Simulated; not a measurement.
A structure relaxed at PBE0-D4/def2-TZVP, charge 0, multiplicity 1:

| atom | x (Å) | y (Å) | z (Å) |
| --- | --- | --- | --- |
| C1 | 0.441 | 0.480 | -2.138 |
| C2 | 0.201 | -0.453 | -1.214 |
| B3 | -0.064 | -0.147 | 0.291 |
| C4 | -0.067 | 1.309 | 0.868 |
| C5 | -0.339 | -1.363 | 1.245 |
| H6 | 0.466 | 1.535 | -1.885 |
| H7 | 0.622 | 0.237 | -3.182 |
| H8 | 0.194 | -1.490 | -1.552 |
| H9 | 0.669 | 1.378 | 1.678 |
| H10 | -1.033 | 1.505 | 1.351 |
| H11 | 0.129 | 2.117 | 0.161 |
| H12 | -0.516 | -1.103 | 2.291 |
| H13 | -1.203 | -1.934 | 0.883 |
| H14 | 0.500 | -2.069 | 1.203 |

Question: Give its formula and SMILES.

Answer: C4H9B, `C=CB(C)C`.

Question: Point group (tolerance 0.08 Å, 0.16 Å for H)?

Answer: Cs.

Question: Summarise the bond lengths by kind.

Answer: 1 × C–C 1.335 Å; 9 × C–H 1.086 to 1.098 Å; 3 × B–C 1.558 to 1.570 Å.

Results of the Gaussian-basis code of the program.

Wall-clock times of runs on this molecule (14 atoms): PBE0-D4/def2-TZVP relaxation, 32 s; PBE0-D4/def2-TZVP vibrational analysis, 3.3 min. They ran on 4 threads of Arm Neoverse V2. The hosts were shared with other jobs. The program was a development build.
